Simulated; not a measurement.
Input (BHLYP/def2-TZVPD):

Input:
```yaml
crystal:
  periodic: [false, false, false]
  atoms:
    - {symbol: C, position_ang: [0.90505954, 0.06510673, -0.18716427]}
    - {symbol: C, position_ang: [-0.58490409, 0.04558283, -0.07273974]}
    - {symbol: Cl, position_ang: [-1.24849571, 1.69712304, -0.17532404]}
    - {symbol: Cl, position_ang: [-1.30564744, -0.94251567, -1.36991082]}
    - {symbol: Cl, position_ang: [-1.06908074, -0.67085324, 1.53350937]}
    - {symbol: Cl, position_ang: [1.78371125, 1.25939988, 0.64947005]}
    - {symbol: Cl, position_ang: [1.72651660, -1.38222091, -0.54601373]}
basis:
  gaussian:
    orbitals: def2-TZVPD
hamiltonian:
  xc: {name: BHLYP}
magnetization: {spin_polarized: true, initial_magnetization: 1}
output: {forces: true}
```

Output:

```
Functional definition: BHLYP
integrals: 0.51 GiB planned
2098 factors; their error is unknown
mean field: 4.59 GiB planned
mean field evaluation 1: about -64684.9919 eV, gradient 1.2e1 eV
mean field evaluation 2: about -64685.6249 eV, gradient 8.9e0 eV
mean field evaluation 4: about -64685.9623 eV, gradient 1.5e0 eV
mean field evaluation 8: about -64685.9771 eV, gradient 8.6e-2 eV
mean field evaluation 16: about -64686.2880 eV, gradient 6.5e-4 eV
mean field -64686.28800612 eV, -2377.1772382841 hartree, gradient 9.2e-6 eV, S^2 0.759097; 0 other end points of the search recorded, 0 dependent functions left out
the calculation of the forces begins
reference -64686.28823475 eV, -2377.1772466860 hartree; 49, 48 occupied and 255, 256 virtual orbitals, 2098 factors
Total energy: -64686.28823475 eV, -2377.1772466860 hartree
Atom 0 at     0.905060     0.065107    -0.187164 Å, force     0.141146    -0.028113     0.055368 eV/Å
Atom 1 at    -0.584904     0.045583    -0.072740 Å, force    -0.334003    -0.058341     0.144894 eV/Å
Atom 2 at    -1.248496     1.697123    -0.175324 Å, force     0.160307    -0.449873     0.018741 eV/Å
Atom 3 at    -1.305647    -0.942516    -1.369911 Å, force     0.176041     0.276800     0.347602 eV/Å
Atom 4 at    -1.069081    -0.670853     1.533509 Å, force     0.141565     0.227251    -0.508922 eV/Å
Atom 5 at     1.783711     1.259400     0.649470 Å, force    -0.148412    -0.255627    -0.151831 eV/Å
Atom 6 at     1.726517    -1.382221    -0.546014 Å, force    -0.136644     0.287904     0.094148 eV/Å
Dipole moment:     0.126110     0.016983    -0.043561 e Å
```

It need not be the lowest isomer of its formula.
